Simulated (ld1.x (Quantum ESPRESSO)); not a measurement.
**Pseudopotential generation for Pu (Z = 94): TM, PBEsol, scalar-relativistic.**

plutonium (Pu), norm-conserving Troullier–Martins (Kleinman–Bylander form), made with ld1.x (Quantum ESPRESSO) 7.5 (PBEsol, scalar-relativistic). Core [Xe] 4f14 5d10, reference 5f6 6s2 6p6 6d0 7s0 7p0 (charge +2). Waves: 6s (bound): rc 1.60 bohr; 6p (bound): rc 2.50 bohr; 6d (bound, empty): rc 3.90 bohr; 5f (bound): rc 1.45 bohr. Local part: all-electron potential smoothed inside 3.60 bohr (lloc = -1). Core correction: Bessel-smoothed model core inside 0.75 bohr.

Poles of the logarithmic derivatives, all-electron (AE) and pseudo (PS). s: poles at -0.6, 2.8 (AE) and 0.3 (PS) Ry. p: poles at -2.6, 0.3, 4.0 (AE) and -2.6, 0.9 (PS) Ry. d: poles at -0.8, 1.7 (AE) and -0.8, 2.3 (PS) Ry. f: poles at -1.1, 0.9, 4.0 (AE) and -1.1, 1.7 (PS) Ry. Test radius 4.26 bohr.

- Cutoffs needed: 120 Ry and 140 Ry (the cutoffs (Ry, on a coarse ladder) from which the occupation-weighted sum of valence levels, in a spherical-Bessel basis at the reference potential, stays within 10 and 1 mRy of its value at 400 Ry)
- Ghost test: no extra level below or beside the all-electron valence levels (s, p, d, f tested) (spherical-Bessel basis up to 400 Ry, 20 bohr box)
- Largest excitation error: -4648 meV (all-electron minus pseudo) for 5f5 6s2 6p6 6d1 7s2 7p0, out of 7 test configurations

Cost: the run behind this needed 2.3 s of wall time on one thread (processor not recorded).
